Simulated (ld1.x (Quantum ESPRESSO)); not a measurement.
Wu–Cohen TM semilocal dataset for Ru (Z = 44), scalar-relativistic all-electron reference.

ld1.x (Quantum ESPRESSO) 7.5 input, shortened:

```
&input
   title='Ru', zed=44., rel=1, dft='WC', iswitch=3,
   config='[Kr] 4d7 5s0.5 5p0.5'
 /
 &inputp
   pseudotype=1, tm=.true., lloc=2,
   nlcc=.true., new_core_ps=.true., rcore=0.55
 /
3
5S  1  0   0.50   0.00  2.25  2.25  0.0
4P  2  1   6.00   0.00  1.05  1.05  0.0
4D  3  2   7.00   0.00  1.75  1.75  0.0
 &test
   configts(1)='4p6 4d7 5s0.5 5p0.5'
 /
```

Occupied shells without a wave of their own: 5p. They enter only through the test configuration that unscreens the potential, and ld1.x also counts them in the model core charge.

All-electron outer shells of the reference configuration (Wu–Cohen, scalar-relativistic, ld1.x):

| shell | level (eV) | outermost node (bohr) | outermost maximum (bohr) |
| --- | --- | --- | --- |
| 3d | -274.01 | – | 0.30 |
| 4s | -77.21 | 0.48 | 0.92 |
| 4p | -47.26 | 0.49 | 0.98 |
| 4d | -6.04 | 0.48 | 1.21 |
| 5s | -4.84 | 1.24 | 2.69 |
| 5p | -1.27 | 1.41 | 3.73 |

Calculated quality:

```json
{
  "Cutoffs needed": "120 Ry and 160 Ry (the cutoffs (Ry, on a coarse ladder) from which the occupation-weighted sum of valence levels, in a spherical-Bessel basis at the reference potential, stays within 10 and 1 mRy of its value at 400 Ry)",
  "Ghost test": "no extra level below or beside the all-electron valence levels (s, p, d tested); the semilocal form is local in each channel, so this says nothing of the separable form that plane-wave codes build from it (spherical-Bessel basis up to 400 Ry, 20 bohr box)",
  "Largest excitation error": "-123 meV (all-electron minus pseudo) for 4p6 4d6 5s0 5p0, out of 7 test configurations"
}
```

ld1.x takes every shell without a wave as core, so the model core holds the 5p electrons as well and exchange and correlation see them twice. This cancels in the reference configuration, but the file is broken for other ones, and its errors say nothing about a proper core correction.

Generation and tests took about 1.6 s on one core of a shared server CPU.
